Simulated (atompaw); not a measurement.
**Building the PAW (atompaw) potential for At (LDA (PW92), scalar-relativistic).**

```
Element                 : At (Z = 85)
Generator               : atompaw 4.2.0.5
Type                    : PAW
Functional              : LDA (PW92)
Relativity              : scalar-relativistic
Frozen core             : [Xe] 4f14 5d10
Valence charge          : 7
Reference configuration : 6s2 6p5
Partial waves           : 6s (bound): rc 2.30 bohr; 6s channel at -0.4 Ry: rc 1.80 bohr; 6p (bound): rc 2.30 bohr; 6p channel at 0.4 Ry: rc 2.30 bohr
Local potential         : bessel scheme, radius 2.10 bohr
Core correction         : smooth core density matched at 1.25 bohr
Augmentation charge     : besselshape compensation charge, radius 2.10 bohr; PAW radius 2.30 bohr; waves and projectors: custom polynom gramschmidtortho
```

All-electron outer shells of the reference configuration (LDA (PW92), scalar-relativistic, ld1.x):

```
shell  level (eV)  outermost node (bohr)  outermost maximum (bohr)
   5p     -116.91                   0.46                      0.81
   5d      -39.74                   0.49                      0.97
   6s      -19.66                   0.93                      1.70
   6p       -6.85                   1.07                      2.16
```

Results:

```json
{"Cutoffs needed": "12 Ry and 15 Ry (the cutoffs (Ry, on a coarse ladder) from which the occupation-weighted sum of valence levels, in a spherical-Bessel basis at the reference potential, stays within 10 and 1 mRy of its value at 400 Ry)", "Ghost test": "no extra level below or beside the all-electron valence levels (s, p, d, f tested) (spherical-Bessel basis up to 400 Ry, 20 bohr box)", "Lowest eigenvalue of the overlap operator": "0.01 (s channel)", "Overlap eigenvalues printed by atompaw (projector basis)": "0.013, 0.112, 0.697, 2.25", "Share of each valence orbital outside the PAW sphere": "6s 26 %, 6p 58 %"}
```

Generation and tests took about 5.7 s on one core of a shared server CPU.
